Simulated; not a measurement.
Ligand exchange: GaH2(NH2) + CH2N2 → GaH(NH2)2 + HCN

Species: GaH2(NH2), singlet; CH2N2 (cyanamide) `N#CN`, singlet; GaH(NH2)2, singlet; HCN (hydrogen cyanide) `C#N`, singlet. The partners trade H for NH2: Ga–H and C–NH2 bonds give way to Ga–NH2 and C–H.

Shapes, held fixed at every level: PBE0-D4/def2-TZVP. Programs: an electronic-structure code. The zero-point and thermal change to 298 K, harmonic and unscaled (PBE0-D4/def2-TZVP), is +3.8 kJ/mol.

Task: Estimate ΔH(298 K) of this reaction.

Result: The highest level, CCSD(T)/def2-TZVPP, gives ΔH(298 K) = -80.6 kJ/mol; the levels span -80.6 to -55.4. The column of differences is taken from that level and isn't an error. No measured value is set beside it here. Relativity is left out for Ga unless named. Correlated rows may include outer-core shells of Ga, which these sets cover unevenly. Core time is wall time times threads, on shared x86 and Arm servers, and rough.

```
                level                    kind  ΔH(298 K) (kJ/mol)  less CCSD(T)/def2-TZVPP core time (sum over the molecules)
          HF/def2-SVP            Hartree–Fock               -55.4                    +25.2                                  –
        HF/def2-TZVPP            Hartree–Fock               -69.6                    +11.0                                  –
  BHLYP-D4/def2-TZVPP           global hybrid               -67.5                    +13.1                               11 s
r2SCAN0-D4/def2-TZVPP           global hybrid               -62.1                    +18.5                               19 s
   wB97M-V/def2-TZVPP  range-separated hybrid               -68.8                    +11.8                               34 s
   wB97X-V/def2-TZVPP  range-separated hybrid               -66.5                    +14.1                               25 s
   CCSD(T)/def2-TZVPP   coupled cluster or CI               -80.6                      0.0                               27 s
```

Cost: 22 timed runs behind this (inputs of 3 to 8 atoms) took 0.45 to 69 s of wall time each (median 2.6 s), on 2 to 4 threads of various AMD EPYC and Arm Neoverse processors (where recorded), plus one NVIDIA H100 GPU for one of the runs. For example: CCSD(T)/def2-SVP single point (3 runs, 5 to 8 atoms), 0.5 to 2.7 s each on 2 to 4 threads; PBE0-D4/def2-TZVP vibrational analysis (4 runs, 3 to 8 atoms), 3.6 to 69 s each on 2 to 4 threads. Each time covers all that its run computed. Some hosts and some GPUs were shared, so the times are rough. The program was a development build.
